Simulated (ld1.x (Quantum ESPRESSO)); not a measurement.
**Building the TM potential for thulium (PBE, fully relativistic).**

```
Element                 : thulium (Tm)
Generator               : ld1.x (Quantum ESPRESSO) 7.5
Type                    : norm-conserving Troullier–Martins (Kleinman–Bylander form)
Functional              : PBE
Relativity              : fully relativistic
Frozen core             : [Kr] 4d10 4f13
Valence charge          : 10
Reference configuration : 5s2 5p6 5d0 6s1.5 6p0 (charge +0.5)
Partial waves           : 5s (bound): rc 1.40 bohr; 5p (bound): rc 1.80 bohr; 5d (bound, empty): rc 2.75 bohr
Local potential         : the d channel
Core correction         : Bessel-smoothed model core inside 0.65 bohr
```

Open shells are filled in proportion to 2j + 1 (rel_dist='average').

Occupied shells without a wave of their own: 6s. They enter only through the test configuration that unscreens the potential, and ld1.x also counts them in the model core charge.

Does this generation succeed?

No. ld1.x (Quantum ESPRESSO) 7.5 stopped with "run_pseudo: Errors in PS-KS equation": the pseudo-atom solver did not find the valence states with the expected number of nodes, which is the usual sign of a ghost state. Before that it printed "Warning: n=2, l=0 expected 1 nodes, found 2".

The run behind this lasted 0.99 s of wall time on one thread (processor not recorded).
